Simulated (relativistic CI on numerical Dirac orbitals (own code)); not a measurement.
Computed by Dirac-Coulomb-Breit CI, KLI orbitals optimised for each configuration, model QED (radiative potential, 1s self-energy scaled to tabulated hydrogen-like ionisation energies), unscaled Slater integrals (own radial code, finite nucleus).

The strongest absorption lines from the ground level of an ion, among the configurations computed and to levels below about 4350 eV (vacuum wavelength in nm, gf): 0.29859 (0.12), 0.29945 (0.87), 0.29957 (0.64), 0.30011 (0.44), 0.30045 (0.09), 1.3284 (1.9), 1.3901 (1.3), 1.4361 (0.12).

(1) Which ion is it?
A. Lr78+
B. Mt84+
C. Mc90+
D. Bk72+

Answers

(1) A. Lr78+ has 25 electrons and the ground level 3s2 3p6 3d7 4F_9/2; the strongest line goes to 3s2 3p5 3d8 2F°_7/2. The pattern of lines fixes the number of electrons, and along that sequence the line energies rise steadily with the charge (about as its square where n changes within one kind of shell, about linearly where n is kept but much faster in heavy ions where fine structure, which grows about as Z⁴, sets the gap, and irregularly where shells cross), which fixes Z. Configurations outside the model, such as inner-shell arrays, can give stronger lines. At this charge energies of transitions that change n are usually good to better than 1 %, and those within a shell (Δn = 0) to a few per cent.

LS names give the leading component of a level, which can be under half, so a name can repeat, a term be missing and a line seem to break the LS rules.

Time and hardware: the run behind this took 2 s on one thread (processor not recorded).
